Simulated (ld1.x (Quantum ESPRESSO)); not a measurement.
# PBEsol RRKJ dataset for Mo, non-relativistic all-electron reference.

| Item | Value |
| --- | --- |
| Element | Mo (Z = 42) |
| Generator | ld1.x (Quantum ESPRESSO) 7.5 |
| Type | norm-conserving RRKJ (Kleinman–Bylander form) |
| Functional | PBEsol |
| Relativity | non-relativistic |
| Frozen core | [Kr] |
| Valence charge | 6 |
| Reference configuration | 4d5 5s1 5p0 |
| Partial waves | 5s (bound): rc 2.50 bohr; 5p (bound, empty): rc 3.65 bohr; 4d (bound): rc 2.05 bohr |
| Local potential | all-electron potential smoothed inside 1.90 bohr (lloc = -2) |
| Core correction | none |
| rho0 | 0.001 |

(1) Does the generator finish with these settings?

Answers

(1) No. ld1.x (Quantum ESPRESSO) 7.5 stopped with "compute_chi: n is too large": the Bessel-function wave could not be built (negative determinant in compute_phi), and the routine for χ then failed on it.

Run time: the run behind this lasted 0.09 s of wall time on one thread (processor not recorded).
